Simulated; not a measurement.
Computed with an electronic-structure code on PBE0-D4/def2-TZVP structures; ΔE is electronic, products minus reactants. CCSD(T)/CBS is the MP2 limit (def2-TZVPP, def2-QZVPP) plus CCSD(T) − MP2 in def2-TZVPP, frozen cores. This one scheme is used for every species. DFT in def2-TZVPP. B3LYP here is the variant with VWN-RPA as its local correlation; programs differ in this. Elements past krypton have def2 core potentials. For Sn outer-core shells are correlated without core-valence functions, which leaves a few kJ/mol of doubt a bond. One conformer a species, not always the lowest.

Consider the ligand exchange at the Sn–O bond: `C#C[O][SnH2][NH2]` + H–F → `[NH2][SnH2][F]` + `C#CO`.

(1) Is it downhill or uphill in electronic energy at CCSD(T)/CBS, and by how much? (Best estimate.)

(2) What do these levels give: B3LYP-D4, r2SCAN, MP2/def2-TZVPP, SCS-MP2/def2-TZVPP, MP2/def2-QZVPP, SCS-MP2/def2-QZVPP? (Best estimate.)

Largest T1 diagnostic among the species: 0.014.

Results:

(1) Computed: Nearly level: ΔE = -0.6 kcal/mol.

(2) Computed: B3LYP-D4 -2.1, r2SCAN -2.6, MP2/def2-TZVPP 1.2, SCS-MP2/def2-TZVPP -0.5, MP2/def2-QZVPP 0.9, SCS-MP2/def2-QZVPP -0.8 kcal/mol.

In def2-TZVPP, CCSD(T) changes the Hartree–Fock value by +4.5 kcal/mol (the triples alone add +0.9 kcal/mol) and MP2 changes it by +6.0 kcal/mol. The D4 term adds +2.2 kcal/mol with B3LYP and +1.3 kcal/mol with PBE0; it sums over pairs of atoms, weighted by their polarisabilities, and B3LYP, whose exchange is more repulsive, gets the larger term.

Wall times of runs on species here (2 to 10 atoms): PBE0-D4/def2-TZVPP single point (4 runs), 0.15 to 3.4 s each on 2 to 4 threads; MP2/def2-QZVPP single point, 23 s on 4 threads. They ran on various AMD EPYC and Arm Neoverse processors (where recorded). Some hosts were shared with other jobs. The program was a development build.
